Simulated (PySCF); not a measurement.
These compounds are isomers of formula C6H10O3Si.

A. `[C@@H]1(C(C)=O)C[C@]1([SiH3])OC=O`
B. SMILES C[SiH](C)/C=C/C(=O)OC=O
C. `CO[SiH](OC)c1ccco1`
D. `C#C[C@@H]1C[C@H]1O[Si](C)(O)O`

Spectrum 1. 13C{1H} NMR (computed): δ 168.4 (CH), 164.8 (C), 159.4 (CH), 140.5 (CH), -2.7 (CH3).

Spectrum 2. 13C{1H} NMR (computed): δ 89.9 (C), 70.9 (CH), 57.3 (CH), 19.0 (CH2), 11.2 (CH), -3.9 (CH3).

Spectrum 3. 13C{1H} NMR (computed): δ 205.1 (C), 170.7 (CH), 56.7 (C), 36.0 (CH3), 33.8 (CH), 21.5 (CH2).

Spectrum 4. 13C{1H} NMR (computed): δ 161.2 (C), 152.2 (CH), 127.1 (CH), 116.0 (CH), 52.1 (CH3).

Theory: shieldings: GIAO PBE0/pcSseg-1, GFN2-xTB structure, in PySCF 2.14.0 with density-fitted response routines (no solvent model, no relativistic terms, a single conformation, one averaged value for each set of equivalent atoms).

Referencing at the same level of theory: 13C vs TMS. Shifts are as computed. Against solution values, carbons near 30 ppm lie about +3 ppm off and those near 130 ppm about +5 ppm. Of 1211 compounds with measured shifts, 218 miss one by over three times the rms of a fit or turn the order of signals round; such compounds aren't used in these exercises.

Q: Which spectrum belongs to which compound?

A: 1–B, 2–D, 3–A, 4–C.

- Spectrum 1 (B): 5 13C signals; δC 168.4 is a β carbon of a C=C–C=O unit; δC 164.8 is an anhydride carbonyl carbon.
- Spectrum 2 (D): 6 13C signals; δC 89.9 is an alkyne carbon; δC 70.9 is a terminal alkyne carbon.
- Spectrum 3 (A): 6 13C signals; δC 205.1 is a ketone carbonyl carbon; δC 170.7 is an ester carbonyl carbon.
- Spectrum 4 (C): 5 13C signals; δC 127.1 is an aromatic CH; δC 52.1 is a methyl carbon bonded to O.

Run times: 4 timed runs behind this (PBE0/pcSseg-1 NMR shielding; inputs of 20 atoms) took 54 s to 2 min of wall time each, on one thread of various Arm Neoverse and Intel Xeon processors. The hosts were shared, so the times are rough.
